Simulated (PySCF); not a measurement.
Broadened absorption spectrum of C7H14GeO

Species: C7H14GeO.
Structure used (PBE0-D3(BJ)/def2-SVP), in Å, numbered top down from 1:
```
atom  x, y, z in Å
C1    -3.4668   -0.4640   -0.1467
C2    -2.4264    0.6422   -0.0941
C3    -1.0849    0.1864    0.4795
C4    -0.0739    1.2956    0.6019
C5     1.1852    1.1581    0.1596
C6     1.6312   -0.1441   -0.4624
O7     2.5103   -0.8926    0.3501
C8     3.8044   -0.3782    0.4284
Ge9   -0.0841   -1.1242   -0.6131
H10   -4.4332   -0.0940   -0.5210
H11   -3.6375   -0.8980    0.8517
H12   -3.1480   -1.2840   -0.8111
H13   -2.2685    1.0555   -1.1059
H14   -2.8125    1.4811    0.5140
H15   -1.2633   -0.2429    1.4838
H16   -0.3953    2.2386    1.0642
H17    1.8983    1.9839    0.2649
H18    2.1036    0.0416   -1.4490
H19    4.4113   -1.0868    1.0100
H20    4.2625   -0.2657   -0.5752
H21    3.8461    0.6058    0.9334
H22   -0.6169   -1.1425   -2.0612
H23   -0.0170   -2.5534   -0.0552
```

Theory: PySCF 2.14.0, density-fitted response routines, TDDFT B3LYP/def2-SVPD, vertical, gas phase, core orbitals frozen in the response. Relativistic effects, spin–orbit coupling among them, are left out although an element past zinc is present.

Computed states:

```
state  E (eV)       f
   S1    5.62   0.011
   S2    6.10   0.019
   S3    6.41  0.0097
   S4    6.56   0.031
   S5    6.65   0.037
   S6    6.79   0.020
   S7    6.84   0.022
   S8    6.97  0.0073
   S9    7.00   0.025
  S10    7.17  0.0095
```

Broadening: Gaussians 0.4 eV wide at half height, area fixed by f = 4.319×10⁻⁹ ∫ε dν̃. The width is an assumption, not a result. The curve ends short of the highest state used, and states not computed would add to its high-energy end.

(1) What does the envelope look like, and where are its maxima?

(2) On this curve, what absorbance would a 10⁻⁴ mol/L sample give at 222 nm over a 1 cm path?

(3) Coming from long wavelengths, where does ε first pass 100 L mol⁻¹ cm⁻¹?

Results:

(1) 
λ (nm), ε (L mol⁻¹ cm⁻¹) and a bar:
```
    188.7       5936 ##############################
    191.2       4653 ########################
    193.8       3269 #################
    196.3       2311 ############
    198.8       1818 #########
    201.3       1608 ########
    203.9       1432 #######
    206.4       1192 ######
    208.9        931 #####
    211.4        747 ####
    214.0        691 ###
    216.5        726 ####
    219.0        767 ####
    221.5        749 ####
    224.1        647 ###
    226.6        498 ###
    229.1        341 ##
    231.6        209 #
    234.2        113 #
    236.7         56 
    239.2         26 
    241.7         11 
    244.3          4 
    246.8          1
```

Maxima: 220 nm (5.64 eV), ε about 770, made up of S1 (96%) (ε in L mol⁻¹ cm⁻¹; maxima over ε = 5, shares over 10%). At its high-energy end, 6.57 eV, the curve is still rising (ε about 5900, from S4, S5 and S6).

(2) 222 nm is 5.585 eV, where ε is about 740 L mol⁻¹ cm⁻¹, so A = ε c l ≈ 0.074 (Beer–Lambert, with the gas-phase spectrum and the assumed width).

(3) At about 235 nm (5.28 eV), 0.34 eV below S1.

The vertical ionisation energy (ΔSCF) is 8.75 eV, 1.58 eV above S10.

One conformer stands for the species.

Cost: the TDDFT B3LYP/def2-SVPD run behind this (23 atoms in its input) took 19 min of wall time on one thread of Arm Neoverse N1, with a peak memory of 1.5 GiB. The host was shared with other jobs, which can slow a run.
